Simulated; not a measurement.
Reaction (silylene formation by 1,1-elimination): `Cl[SiH2][SiH]1CC1` → `Cl[SiH]1CC1` + `[SiH2]`

Isolated molecules relaxed with PBE0-D4/def2-TZVP; ΔE leaves out vibrations. CBS: MP2 limit from def2 TZ/QZ plus the TZ coupled-cluster correction, frozen cores. This one scheme is used for every species. DFT in def2-TZVPP. One conformer a species, not always the lowest.

```tsv
species	ωB97M-V energy (Eh)
`Cl[SiH2][SiH]1CC1`	-1119.57010
`Cl[SiH]1CC1`	-828.89117
`[SiH2]`	-290.58864
```

Problem. Work out ΔE.

Solution. ΔE = (-828.89117) + (-290.58864) − (-1119.57010) = 0.09029 Eh = +237.1 kJ/mol. CCSD(T)/CBS gives +247.2 kJ/mol.

Largest T1 diagnostic among the species: 0.014.

In def2-TZVPP, CCSD(T) changes the Hartree–Fock value by +25.8 kJ/mol (the triples alone add +7.1 kJ/mol) and MP2 changes it by +43.1 kJ/mol. From PBE to PBE0 (25 % exact exchange), in def2-TZVPP and without D4, ΔE moves by +5.5 kJ/mol. The D4 term adds +15.8 kJ/mol with B3LYP and +8.8 kJ/mol with PBE0; it sums over pairs of atoms, weighted by their polarisabilities, and B3LYP, whose exchange is more repulsive, gets the larger term.

B3LYP here is the variant with VWN-RPA as its local correlation; programs differ in this.

Wall times of runs on species here (3 to 12 atoms): PBE0-D4/def2-TZVPP single point (3 runs), 0.25 to 4.1 s each on 2 to 4 threads; PBE0-D4/def2-TZVP vibrational analysis (2 runs), 0.9 s to 2.7 min each on 2 threads. They ran on Arm Neoverse V1 or Intel Xeon 6975P-C (where recorded). Some hosts were shared, and the program was a development build.
